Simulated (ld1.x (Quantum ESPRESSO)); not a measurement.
PBE RRKJ dataset for Am, fully relativistic all-electron reference.

Am, norm-conserving RRKJ (Kleinman–Bylander form), made with ld1.x (Quantum ESPRESSO) 7.5 (PBE, fully relativistic). Core [Xe] 4f14 5d10 6s2, reference 5f7 6p6 6d1 7s1 7p0. Waves: 7s (bound): rc 2.65 bohr; 6p (bound): rc 1.75 bohr; 5f (bound): rc 1.05 bohr; 6d (bound): rc 4.20 bohr. Local part: the d channel. Core correction: Bessel-smoothed model core, default radius (core density twice the valence density).

Open shells are filled in proportion to 2j + 1 (rel_dist='average').

All-electron outer shells of the reference configuration (PBE, scalar-relativistic, ld1.x):

```json
{"shell": "5d", "level (eV)": "-110.79", "outermost node (bohr)": "0.41", "outermost maximum (bohr)": "0.75"}
{"shell": "6s", "level (eV)": "-50.38", "outermost node (bohr)": "0.73", "outermost maximum (bohr)": "1.26"}
{"shell": "6p", "level (eV)": "-22.46", "outermost node (bohr)": "0.83", "outermost maximum (bohr)": "1.52"}
{"shell": "7s", "level (eV)": "-3.76", "outermost node (bohr)": "1.66", "outermost maximum (bohr)": "3.43"}
{"shell": "5f", "level (eV)": "-2.14", "outermost node (bohr)": "0.41", "outermost maximum (bohr)": "0.96"}
{"shell": "6d", "level (eV)": "-1.02", "outermost node (bohr)": "1.01", "outermost maximum (bohr)": "2.48"}
{"shell": "7p", "level (eV)": "-0.96", "outermost node (bohr)": "2.16", "outermost maximum (bohr)": "5.32"}
```

Task: Is a potential produced?

Result: No. ld1.x (Quantum ESPRESSO) 7.5 stopped with "compute_chi: n is too large": near the origin the numerical χ = (ε − T − V_loc)φ did not join its small-r series within 0.05 bohr.

Timing: the run behind this lasted 0.3 s of wall time on one thread (processor not recorded).
